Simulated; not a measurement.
Nudged elastic band run: C$_{2}$H$_{8}$BFO$_{2}$

The input (input.yaml):

```yaml
crystal:
  periodic: [false, false, false]
  atoms:
    - { symbol: B, position_ang: [0.503, 0.418367, -0.214517] }
    - { symbol: F, position_ang: [0.70434, 1.477842, 0.608144] }
    - { symbol: O, position_ang: [0.178005, -0.820228, 0.283861] }
    - { symbol: C, position_ang: [0.007513, -0.998912, 1.699436] }
    - { symbol: O, position_ang: [0.633185, 0.635263, -1.558725] }
    - { symbol: C, position_ang: [0.423033, -0.458196, -2.465724] }
    - { symbol: H, position_ang: [-1.395218, 2.453223, 1.649185] }
    - { symbol: H, position_ang: [-2.04605, 2.678063, 1.938089] }
    - { symbol: H, position_ang: [0.762713, -0.438727, 2.276979] }
    - { symbol: H, position_ang: [-0.998314, -0.665509, 2.012402] }
    - { symbol: H, position_ang: [0.110129, -2.075812, 1.908631] }
    - { symbol: H, position_ang: [-0.524107, -0.984316, -2.25292] }
    - { symbol: H, position_ang: [1.252136, -1.186497, -2.402308] }
    - { symbol: H, position_ang: [0.389636, -0.034461, -3.482534] }
basis:
  gaussian: { orbitals: "6-31G*" }
hamiltonian:
  xc: revpbe
  dispersion: d4
neb:
  order_check: false
  images: 5
  f_tol: 0.05
  max_iterations: 60
  final_atoms:
    - { symbol: B, position_ang: [-0.63070497, 0.36808561, -0.15904188] }
    - { symbol: F, position_ang: [1.14893165, 2.02052933, 1.26833029] }
    - { symbol: O, position_ang: [-0.10532967, -0.76991531, 0.39119393] }
    - { symbol: C, position_ang: [-0.14337606, -0.93643567, 1.81950499] }
    - { symbol: O, position_ang: [-0.4911955, 0.65253777, -1.48629688] }
    - { symbol: C, position_ang: [0.28161417, -0.23837954, -2.31455512] }
    - { symbol: H, position_ang: [0.22989666, 2.0892859, 1.0427626] }
    - { symbol: H, position_ang: [-1.28166967, 1.16734892, 0.49449582] }
    - { symbol: H, position_ang: [0.52102678, -0.19807045, 2.29934304] }
    - { symbol: H, position_ang: [-1.17074278, -0.81600234, 2.21162023] }
    - { symbol: H, position_ang: [0.21030408, -1.95618224, 2.04259589] }
    - { symbol: H, position_ang: [-0.22279188, -1.21551333, -2.4136554] }
    - { symbol: H, position_ang: [1.28707024, -0.40041335, -1.89017475] }
    - { symbol: H, position_ang: [0.36696794, 0.23322471, -3.30612376] }
  initial_path:
    images:
      - { positions_ang: [[0.503, 0.418367, -0.214517], [0.70434, 1.477842, 0.608144], [0.178005, -0.820228, 0.283861], [0.007513, -0.998912, 1.699436], [0.633185, 0.635263, -1.558725], [0.423033, -0.458196, -2.465724], [-1.395218, 2.453223, 1.649185], [-2.04605, 2.678063, 1.938089], [0.762713, -0.438727, 2.276979], [-0.998314, -0.665509, 2.012402], [0.110129, -2.075812, 1.908631], [-0.524107, -0.984316, -2.25292], [1.252136, -1.186497, -2.402308], [0.389636, -0.034461, -3.482534]] }
      - { positions_ang: [[0.25362073, 0.44081566, -0.15757555], [0.75583943, 1.48482774, 0.64899279], [0.04207259, -0.79002706, 0.365182], [-0.02972256, -0.97770242, 1.77209456], [0.34208103, 0.67023061, -1.49456721], [0.39035949, -0.35834378, -2.41269146], [-1.03651813, 2.2237301, 1.36629237], [-1.77281072, 2.27237919, 1.48552458], [0.79625317, -0.48241043, 2.27540102], [-0.96605715, -0.58111341, 2.16032454], [0.01326901, -2.05289476, 1.97035179], [-0.40776784, -1.03241264, -2.25489325], [1.29859209, -0.88978362, -2.30579281], [0.32078985, 0.07280483, -3.41864435]] }
      - { positions_ang: [[0.00424147, 0.46326432, -0.1006341], [0.80733886, 1.49181347, 0.68984158], [-0.09385983, -0.75982611, 0.446503], [-0.06695813, -0.95649283, 1.84475313], [0.05097707, 0.70519822, -1.43040941], [0.35768598, -0.25849156, -2.35965892], [-0.67781825, 1.99423719, 1.08339973], [-1.49957144, 1.86669537, 1.03296016], [0.82979334, -0.52609386, 2.27382303], [-0.93380029, -0.49671783, 2.30824707], [-0.08359098, -2.02997752, 2.03207258], [-0.29142868, -1.08050929, -2.2568665], [1.34504818, -0.59307023, -2.20927763], [0.2519437, 0.18007066, -3.35475471]] }
      - { positions_ang: [[-0.2451378, 0.48571298, -0.04369266], [0.85883829, 1.49879921, 0.73069037], [-0.22979224, -0.72962517, 0.52782399], [-0.10419369, -0.93528325, 1.91741169], [-0.2401269, 0.74016583, -1.36625162], [0.32501247, -0.15863934, -2.30662638], [-0.31911838, 1.76474429, 0.8005071], [-1.22633216, 1.46101156, 0.58039574], [0.86333352, -0.56977728, 2.27224505], [-0.90154344, -0.41232224, 2.45616961], [-0.18045098, -2.00706027, 2.09379337], [-0.17508951, -1.12860593, -2.25883975], [1.39150427, -0.29635685, -2.11276244], [0.18309755, 0.28733648, -3.29086506]] }
      - { positions_ang: [[-0.37366019, 0.44650386, -0.0821424], [0.95553608, 1.67270925, 0.90990368], [-0.18830472, -0.74305522, 0.48228064], [-0.11725448, -0.93566739, 1.88477612], [-0.32381643, 0.71095648, -1.40626671], [0.31054637, -0.18521941, -2.30926929], [-0.13611337, 1.87292482, 0.88125893], [-1.244778, 1.36312401, 0.55176244], [0.74923127, -0.44587501, 2.28127771], [-0.99127655, -0.54688227, 2.37465315], [-0.05019929, -1.99010093, 2.07672754], [-0.1909903, -1.15757507, -2.31044497], [1.35669293, -0.33104235, -2.03856655], [0.24438768, 0.26929923, -3.29595129]] }
      - { positions_ang: [[-0.50218258, 0.40729473, -0.12059214], [1.05223387, 1.84661929, 1.08911698], [-0.14681719, -0.75648527, 0.43673728], [-0.13031527, -0.93605153, 1.85214056], [-0.40750597, 0.68174713, -1.44628179], [0.29608027, -0.21179947, -2.31191221], [0.04689165, 1.98110536, 0.96201077], [-1.26322383, 1.26523646, 0.52312913], [0.63512903, -0.32197273, 2.29031038], [-1.08100967, -0.68144231, 2.29313669], [0.08005239, -1.97314158, 2.05966172], [-0.20689109, -1.1865442, -2.36205018], [1.32188159, -0.36572785, -1.96437065], [0.30567781, 0.25126197, -3.30103753]] }
      - { positions_ang: [[-0.63070497, 0.36808561, -0.15904188], [1.14893165, 2.02052933, 1.26833029], [-0.10532967, -0.76991531, 0.39119393], [-0.14337606, -0.93643567, 1.81950499], [-0.4911955, 0.65253777, -1.48629688], [0.28161417, -0.23837954, -2.31455512], [0.22989666, 2.0892859, 1.0427626], [-1.28166967, 1.16734892, 0.49449582], [0.52102678, -0.19807045, 2.29934304], [-1.17074278, -0.81600234, 2.21162023], [0.21030408, -1.95618224, 2.04259589], [-0.22279188, -1.21551333, -2.4136554], [1.28707024, -0.40041335, -1.89017475], [0.36696794, 0.23322471, -3.30612376]] }
```

Command:

```bash
$ dft run input.yaml --threads 2 --pin off --max-ram 3072MiB --backend cpu --events-out ev --progress --plain --runs-dir out
```

Output, in part (warnings, iteration lines, the closing report on the highest movable image, with atoms numbered from 0):

```
NEB end point (image 0): max|allowed force component| = 1.933e-2 eV/Å (the criterion of neb.relax_end_points is 1.000e-2)
NEB end point (image 6): max|allowed force component| = 2.955e-2 eV/Å (the criterion of neb.relax_end_points is 1.000e-2)
NEB iter   1: max|band force component| = 3.473e0 eV/Å  barrier→ = 2.4442 eV  barrier← = 0.9739 eV  Δτ_max = 0.1991 Å  (202 SCF iters)
NEB iter   2: max|band force component| = 1.790e0 eV/Å  barrier→ = 2.3181 eV  barrier← = 0.8478 eV  Δτ_max = 0.2000 Å  (169 SCF iters)
NEB iter   3: max|band force component| = 1.719e0 eV/Å  barrier→ = 1.9938 eV  barrier← = 0.5235 eV  Δτ_max = 0.1978 Å  (169 SCF iters)
NEB iter   4: max|band force component| = 1.930e0 eV/Å  barrier→ = 2.0165 eV  barrier← = 0.5462 eV  Δτ_max = 0.1002 Å  (158 SCF iters)
NEB iter   5: max|band force component| = 1.246e0 eV/Å  barrier→ = 1.9031 eV  barrier← = 0.4328 eV  Δτ_max = 0.1012 Å  (146 SCF iters)
NEB iter   6: max|band force component| = 3.698e-1 eV/Å  barrier→ = 1.7612 eV  barrier← = 0.2909 eV  CI = image 4  Δτ_max = 0.1984 Å  (146 SCF iters)
NEB iter   7: max|band force component| = 1.642e0 eV/Å  barrier→ = 1.9697 eV  barrier← = 0.4993 eV  CI = image 4  Δτ_max = 0.1002 Å  (155 SCF iters)
NEB iter   8: max|band force component| = 1.684e0 eV/Å  barrier→ = 2.0145 eV  barrier← = 0.5442 eV  CI = image 4  Δτ_max = 0.1996 Å  (149 SCF iters)
NEB iter   9: max|band force component| = 1.630e0 eV/Å  barrier→ = 2.0832 eV  barrier← = 0.6129 eV  CI = image 4  Δτ_max = 0.1990 Å  (142 SCF iters)
NEB iter  10: max|band force component| = 1.552e0 eV/Å  barrier→ = 2.1229 eV  barrier← = 0.6526 eV  CI = image 4  Δτ_max = 0.1985 Å  (142 SCF iters)
NEB iter  11: max|band force component| = 1.385e0 eV/Å  barrier→ = 2.1657 eV  barrier← = 0.6953 eV  CI = image 4  Δτ_max = 0.1980 Å  (150 SCF iters)
NEB iter  12: max|band force component| = 1.287e0 eV/Å  barrier→ = 2.2112 eV  barrier← = 0.7409 eV  CI = image 4  Δτ_max = 0.2000 Å  (144 SCF iters)
NEB iter  13: max|band force component| = 1.099e0 eV/Å  barrier→ = 2.2654 eV  barrier← = 0.7951 eV  CI = image 4  Δτ_max = 0.1978 Å  (146 SCF iters)
NEB iter  14: max|band force component| = 1.070e0 eV/Å  barrier→ = 2.3427 eV  barrier← = 0.8724 eV  CI = image 4  Δτ_max = 0.1975 Å  (145 SCF iters)
NEB iter  15: max|band force component| = 7.584e-1 eV/Å  barrier→ = 2.3787 eV  barrier← = 0.9084 eV  CI = image 4  Δτ_max = 0.1987 Å  (140 SCF iters)
NEB iter  16: max|band force component| = 1.662e0 eV/Å  barrier→ = 2.3802 eV  barrier← = 0.9099 eV  CI = image 4  Δτ_max = 0.1009 Å  (150 SCF iters)
NEB iter  17: max|band force component| = 3.408e-1 eV/Å  barrier→ = 2.3707 eV  barrier← = 0.9004 eV  CI = image 4  Δτ_max = 0.2000 Å  (147 SCF iters)
NEB iter  18: max|band force component| = 2.678e0 eV/Å  barrier→ = 2.3673 eV  barrier← = 0.8970 eV  CI = image 4  Δτ_max = 0.1017 Å  (153 SCF iters)
NEB iter  19: max|band force component| = 5.484e-1 eV/Å  barrier→ = 2.3644 eV  barrier← = 0.8941 eV  CI = image 4  Δτ_max = 0.0620 Å  (147 SCF iters)
NEB iter  20: max|band force component| = 1.364e-1 eV/Å  barrier→ = 2.3615 eV  barrier← = 0.8912 eV  CI = image 4  Δτ_max = 0.2000 Å  (146 SCF iters)
NEB iter  21: max|band force component| = 7.369e-1 eV/Å  barrier→ = 2.3600 eV  barrier← = 0.8897 eV  CI = image 4  Δτ_max = 0.1000 Å  (153 SCF iters)
NEB iter  22: max|band force component| = 1.655e-1 eV/Å  barrier→ = 2.3583 eV  barrier← = 0.8880 eV  CI = image 4  Δτ_max = 0.1434 Å  (146 SCF iters)
NEB iter  23: max|band force component| = 2.856e-1 eV/Å  barrier→ = 2.3572 eV  barrier← = 0.8869 eV  CI = image 4  Δτ_max = 0.0721 Å  (149 SCF iters)
NEB iter  24: max|band force component| = 1.321e-1 eV/Å  barrier→ = 2.3562 eV  barrier← = 0.8859 eV  CI = image 4  Δτ_max = 0.1463 Å  (148 SCF iters)
NEB iter  25: max|band force component| = 6.269e-1 eV/Å  barrier→ = 2.3554 eV  barrier← = 0.8851 eV  CI = image 4  Δτ_max = 0.0745 Å  (152 SCF iters)
NEB iter  26: max|band force component| = 8.663e-1 eV/Å  barrier→ = 2.3549 eV  barrier← = 0.8845 eV  CI = image 4  Δτ_max = 0.0364 Å  (146 SCF iters)
NEB iter  27: max|band force component| = 1.754e-1 eV/Å  barrier→ = 2.3544 eV  barrier← = 0.8841 eV  CI = image 4  Δτ_max = 0.0723 Å  (145 SCF iters)
NEB iter  28: max|band force component| = 1.587e-1 eV/Å  barrier→ = 2.3538 eV  barrier← = 0.8835 eV  CI = image 4  Δτ_max = 0.0725 Å  (143 SCF iters)
NEB iter  29: max|band force component| = 2.448e-1 eV/Å  barrier→ = 2.3534 eV  barrier← = 0.8831 eV  CI = image 4  Δτ_max = 0.0362 Å  (146 SCF iters)
NEB iter  30: max|band force component| = 1.260e-1 eV/Å  barrier→ = 2.3531 eV  barrier← = 0.8828 eV  CI = image 4  Δτ_max = 0.0361 Å  (145 SCF iters)
NEB iter  31: max|band force component| = 1.596e-1 eV/Å  barrier→ = 2.3527 eV  barrier← = 0.8824 eV  CI = image 4  Δτ_max = 0.0180 Å  (145 SCF iters)
NEB iter  32: max|band force component| = 7.122e-2 eV/Å  barrier→ = 2.3527 eV  barrier← = 0.8824 eV  CI = image 4  Δτ_max = 0.0360 Å  (151 SCF iters)
NEB iter  33: max|band force component| = 6.315e-2 eV/Å  barrier→ = 2.3528 eV  barrier← = 0.8825 eV  CI = image 4  Δτ_max = 0.0655 Å  (149 SCF iters)
NEB iter  34: max|band force component| = 1.751e-1 eV/Å  barrier→ = 2.3528 eV  barrier← = 0.8825 eV  CI = image 4  Δτ_max = 0.0326 Å  (147 SCF iters)
NEB iter  35: max|band force component| = 8.026e-2 eV/Å  barrier→ = 2.3530 eV  barrier← = 0.8827 eV  CI = image 4  Δτ_max = 0.0651 Å  (146 SCF iters)
NEB iter  36: max|band force component| = 7.853e-2 eV/Å  barrier→ = 2.3536 eV  barrier← = 0.8833 eV  CI = image 4  Δτ_max = 0.0506 Å  (144 SCF iters)
NEB iter  37: max|band force component| = 1.229e-1 eV/Å  barrier→ = 2.3542 eV  barrier← = 0.8839 eV  CI = image 4  Δτ_max = 0.0254 Å  (145 SCF iters)
NEB iter  38: max|band force component| = 4.079e-2 eV/Å  barrier→ = 2.3545 eV  barrier← = 0.8842 eV  CI = image 4  Δτ_max = 0.0000 Å  (294 SCF iters)
Total energy: -9689.77477318 eV, -356.0926549490 hartree
Atom 0 at    -0.270992     0.516548    -0.058340 Å, force    -0.013059     0.016880     0.011492 eV/Å
Atom 1 at     0.663134     1.585962     0.932921 Å, force     0.009725     0.007170     0.010592 eV/Å
Atom 2 at    -0.175595    -0.768320     0.426852 Å, force    -0.002184    -0.002350    -0.003970 eV/Å
Atom 3 at    -0.286978    -1.004675     1.831974 Å, force     0.002252     0.002247     0.000159 eV/Å
Atom 4 at    -0.142686     0.833515    -1.386247 Å, force    -0.004752    -0.010590    -0.005606 eV/Å
Atom 5 at     0.617095    -0.040193    -2.236047 Å, force    -0.003889     0.017796     0.019492 eV/Å
Atom 6 at    -0.530598     1.663700     0.856479 Å, force    -0.007867    -0.013429    -0.012658 eV/Å
Atom 7 at    -1.349435     1.221158     0.438282 Å, force     0.017561    -0.005460    -0.005454 eV/Å
Atom 8 at    -0.331357    -2.095105     1.982591 Å, force     0.000589     0.000202     0.000425 eV/Å
Atom 9 at     0.581315    -0.592170     2.374226 Å, force    -0.000432     0.000330    -0.000037 eV/Å
Atom 10 at    -1.211198    -0.551058     2.242816 Å, force     0.000275    -0.000465     0.000932 eV/Å
Atom 11 at     1.693872     0.202481    -2.170161 Å, force    -0.003675    -0.008721    -0.003056 eV/Å
Atom 12 at     0.274703     0.127738    -3.269993 Å, force     0.006010    -0.005102    -0.001103 eV/Å
Atom 13 at     0.468720    -1.099483    -1.965354 Å, force    -0.000554     0.001493    -0.011206 eV/Å
Dipole moment:    -0.083055    -0.207964     0.147275 e Å
```

The run converged. Neighbouring images differ by up to 2.3 eV, so the band resolves the path poorly. A vibrational analysis at the climbing image gives one clearly imaginary mode, 1000i cm⁻¹: a first-order saddle point. Another band between the same ends, with other settings, climbed to 1.48 eV only, so this may not be the lowest route. The orbitals stay closed-shell, which can raise the energy where a bond breaks towards radicals; this wasn't checked here.

Final band (atoms are numbered from 1 in the order of the input):

| image | path coordinate (Å) | energy (kJ/mol) | B1–F2 (Å) | H7–H8 (Å) | B1–H8 (Å) |
| --- | --- | --- | --- | --- | --- |
| 0 | 0.00 | 0.0 | 1.36 | 0.75 | 4.03 |
| 1 | 2.38 | 0.2 | 1.36 | 0.75 | 3.99 |
| 2 | 4.77 | 0.0 | 1.36 | 0.75 | 3.91 |
| 3 | 7.15 | 1.9 | 1.36 | 0.75 | 3.22 |
| 4 | 9.53 | 227.2 | 1.73 | 1.02 | 1.38 |
| 5 | 12.80 | 142.5 | 2.83 | 1.81 | 1.22 |
| 6 | 16.07 | 141.9 | 2.82 | 1.85 | 1.22 |

Time of the run: 2.6 min on 2 threads of AMD EPYC 9R45 96-Core Processor (Zen 5), on a shared host, peak memory 0.17 GiB.
